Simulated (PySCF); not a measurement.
F2H5NSi2, SMILES F[SiH2]N[SiH2]F. Heavy atoms are numbered as in [SiH2:1]([F:2])[NH:3][SiH2:4][F:5]. Hydrogens are named by the atom that carries them.

Geometry: PBE-D3(BJ)/def2-SVP. This is a generated structure with no PubChem entry under its InChIKey; it may be hypothetical. One conformer was computed; it need not be the lowest.

Level of theory: PBE/def2-TZVP in PySCF.

ESP charges are fitted to the potential on shells at 1.4 to 2.0 van der Waals radii. Atomic charges (e), one atom of each kind:

```json
[
 {"atom": "Si1 (SiH2)", "Mulliken": "0.47", "meta-Löwdin": "0.95", "ESP fit": "0.49", "Löwdin": "?", "IAO": "1.11"},
 {"atom": "F2", "Mulliken": "-0.30", "meta-Löwdin": "-0.49", "ESP fit": "-0.25", "Löwdin": "?", "IAO": "-0.53"},
 {"atom": "N3 (NH)", "Mulliken": "-0.44", "meta-Löwdin": "-0.76", "ESP fit": "-0.63", "Löwdin": "-0.20", "IAO": "-0.91"},
 {"atom": "H on Si1", "Mulliken": "-0.04", "meta-Löwdin": "-0.10", "ESP fit": "-0.07", "Löwdin": "-0.04", "IAO": "-0.14"},
 {"atom": "H on N3", "Mulliken": "0.22", "meta-Löwdin": "0.25", "ESP fit": "0.37", "Löwdin": "?", "IAO": "0.28"}
]
```

Problem. Complete the blanks. (Estimate from the structure and the level; the computed values follow.)

Solution. 
- Si1 (SiH2), Löwdin: 0.09
- F2, Löwdin: -0.02
- H on N3, Löwdin: 0.19

Computed Mayer and Wiberg (Löwdin basis) orders of the bonds:
| bond | Mayer | Wiberg |
|---|---|---|
| Si1–F2 | 1.13 | 1.71 |
| Si1–N3 | 1.15 | 1.44 |
| N3–Si4 | 1.15 | 1.44 |
| Si4–F5 | 1.13 | 1.71 |
